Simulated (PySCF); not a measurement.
Methyl ethanesulfonate, C3H8O3S.
Z-matrix (Å and degrees, GFN2-xTB geometry), rows numbered from 1:
```
C 
C   1  1.5084
S   2  1.8108  1  107.88
O   3  1.4328  2  109.21  1   176.77
O   3  1.4234  2  109.47  1   -51.05
O   3  1.6141  2  102.36  1    61.55
C   6  1.4116  3  117.36  2    85.50
H   1  1.0871  2  110.12  3   -63.56
H   1  1.0869  2  108.93  3    54.87
H   1  1.0883  2  111.32  3   175.32
H   2  1.0856  1  112.74  3  -116.23
H   2  1.0853  1  113.71  3   117.84
H   7  1.0898  6  107.64  3   144.69
H   7  1.0920  6  109.31  3    25.26
H   7  1.0938  6  110.20  3   -95.80
```

The closed-shell ground state was solved at several levels (PySCF, density fitting, gas phase, non-relativistic).

| level | basis functions | total energy (Eh) | HOMO (eV) | LUMO (eV) | gap (eV) | dipole (D) |
| --- | --- | --- | --- | --- | --- | --- |
| CAM-B3LYP/def2-SVPD | 220 | -742.4386 | -10.45 | 0.87 | 11.32 | 4.72 |
| PBE0/pcSseg-1 | 166 | -742.3540 | -8.89 | 0.93 | 9.82 | 4.55 |

**Question.** Estimate the row for PBE0/def2-SVPD, a basis of 220 functions; the other rows only guide the guess.

**Answer.** Total energy -742.0586 Eh, HOMO -9.01 eV, LUMO 0.26 eV, gap 9.27 eV, dipole 4.58 D.

**Question.** Over all these levels, which gives the widest orbital gap and which the narrowest?

**Answer.** CAM-B3LYP/def2-SVPD (range-separated hybrid) has the widest, 11.32 eV, and PBE0/def2-SVPD (global hybrid, 25 % exact exchange) the narrowest, 9.27 eV. The two share the basis. From the narrowest to the widest the HOMO moves by -1.44 eV and the LUMO by +0.61 eV.

**Question.** How far do the dipole and the HOMO energy spread over the levels?

**Answer.** The dipole runs from 4.55 to 4.72 D (mean 4.62 D) and the HOMO from -10.45 to -8.89 eV.

One conformer stands for the species.

Wall-clock times with 15 atoms in the input: PBE0/pcSseg-1 NMR shielding, 20 s on one thread of Intel Xeon Platinum 8488C; TDDFT PBE0/def2-SVPD, 35 s on one thread of Intel Xeon Platinum 8488C; TDDFT CAM-B3LYP/def2-SVPD, 63 s on one thread (processor not recorded). The times give a sense of scale, and aren't a controlled comparison. Some hosts were shared with other jobs.
